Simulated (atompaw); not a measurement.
## Ranking PAW (atompaw) potentials for Lr

All share these settings but for the change named:

lawrencium, PAW, made with atompaw 4.2.0.5 (PBE, scalar-relativistic). Core [Xe] 4f14 5d10, reference 5f13 6s2 6p6 6d1 7s2 7p1. Waves: 6s (bound): rc 1.45 bohr; 7s (bound): rc 1.55 bohr; 6p (bound): rc 2.10 bohr; 7p (bound): rc 2.55 bohr; 6d (bound): rc 2.55 bohr; 6d channel at 0.45 Ry: rc 2.55 bohr; 5f (bound): rc 1.50 bohr; 5f channel at -1.05 Ry: rc 1.50 bohr. Local part: bessel scheme, radius 2.45 bohr. Core correction: smooth core density matched at 1.95 bohr. Augmentation charge: sinc compensation charge, radius 2.50 bohr; PAW radius 2.55 bohr; waves and projectors: custom polynom2 7 10 vanderbiltortho.

Cutoff: the first of the cutoffs (Ry, on a coarse ladder) from which the occupation-weighted sum of valence levels, in a spherical-Bessel basis at the reference potential, stays within 10 and 1 mRy of its value at 400 Ry; the density cutoff is not measured.

Of 9 variants that were run, those that failed, showed a ghost or another fault, or gave nearly equal values are left out.

Problem. Rank these variants from softest to hardest (loose cutoff).
A. all radii scaled by about 1.18 (s 1.72, p 2.48, d 3.00, f 1.76 bohr); local potential bessel scheme, radius 2.90 bohr; augmentation sinc compensation charge, radius 2.94 bohr; PAW radius 3.00 bohr; waves and projectors: custom polynom2 7 10 vanderbiltortho; core correction smooth core density matched at 2.30 bohr
B. all radii scaled by about 1.29 (s 1.88, p 2.72, d 3.30, f 1.94 bohr); local potential bessel scheme, radius 3.18 bohr; augmentation sinc compensation charge, radius 3.24 bohr; PAW radius 3.30 bohr; waves and projectors: custom polynom2 7 10 vanderbiltortho; core correction smooth core density matched at 2.52 bohr
C. all radii scaled by about 1.22 (s 1.76, p 2.56, d 3.10, f 1.82 bohr); local potential bessel scheme, radius 2.98 bohr; augmentation sinc compensation charge, radius 3.04 bohr; PAW radius 3.10 bohr; waves and projectors: custom polynom2 7 10 vanderbiltortho; core correction smooth core density matched at 2.38 bohr
D. all radii scaled by about 1.12 (s 1.62, p 2.36, d 2.86, f 1.68 bohr); local potential bessel scheme, radius 2.74 bohr; augmentation sinc compensation charge, radius 2.80 bohr; PAW radius 2.86 bohr; waves and projectors: custom polynom2 7 10 vanderbiltortho; core correction smooth core density matched at 2.18 bohr

Solution. B (80 Ry), C (180 Ry), A (230 Ry), D (260 Ry).

Run times: 5 timed runs behind this needed 8.9 to 11 s of wall time each (median 11 s), on one thread (processor not recorded).
